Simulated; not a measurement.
Task: Charge is removed step by step from the 5d up level of neutral hafnium, starting from [Xe] 4f14 5d(up 2, down 0) 6s2. Method: scalar-relativistic Kohn-Sham, PBEsol, spin-polarised, spherical densities, finite nucleus; Fermi nuclear charge, rms radius 5.347 fm; computed with a radial shooting solver on a logarithmic mesh with Libxc functionals. At the starting occupation the eigenvalue is -3.131 eV. Estimate the energy to remove one whole electron from this level, the eigenvalue at the end, and how far E(n) bends from a straight line.

Result: Delta-SCF 6.921 eV; final eigenvalue -11.036 eV; the deviation from the straight line is -0.990 eV at 0.5 electron removed, the largest on the grid computed. Slater's transition state (half an electron removed) gives 6.838 eV. Integrating minus the eigenvalue over the occupation (Janak's theorem) gives 6.920 eV. In this scalar-relativistic scheme the density is built from large components alone, so the theorem holds only approximately. The mean slope of the eigenvalue, de/dn, is 7.91 eV per electron. Ionisation energy of Hf in the NIST Atomic Spectra Database: 6.825 eV (measured).

Cost: 11 timed runs behind this took 0.27 to 0.29 s of wall time each (median 0.29 s), on one thread (processor not recorded).
